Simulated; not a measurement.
Problem. Charge is removed step by step from the 6d level of the bohrium ion Bh+, starting from [Rn] 5f14 6d4 7s2. Calculated with a radial shooting solver on a logarithmic mesh with Libxc functionals: scalar-relativistic Kohn-Sham, PBEsol, spin-unpolarised, spherical densities, finite nucleus; Fermi nuclear charge, rms radius 5.97 fm (estimated from 0.836 A^(1/3) + 0.57 fm). At the starting occupation the eigenvalue is -13.063 eV. Estimate the energy to remove one whole electron from this level, the eigenvalue at the end, and how far E(n) bends from a straight line.

Solution. Delta-SCF 17.915 eV; final eigenvalue -22.963 eV; the deviation from the straight line is -1.238 eV at 0.5 electron removed, the largest on the grid computed. Slater's transition state (half an electron removed) gives 17.873 eV. Integrating minus the eigenvalue over the occupation (Janak's theorem) gives 17.920 eV. In this scalar-relativistic scheme the density is built from large components alone, so the theorem holds only approximately. The mean slope of the eigenvalue, de/dn, is 9.90 eV per electron.

Time and hardware: 9 timed runs behind this took 0.21 s of wall time each, on one thread (processor not recorded).
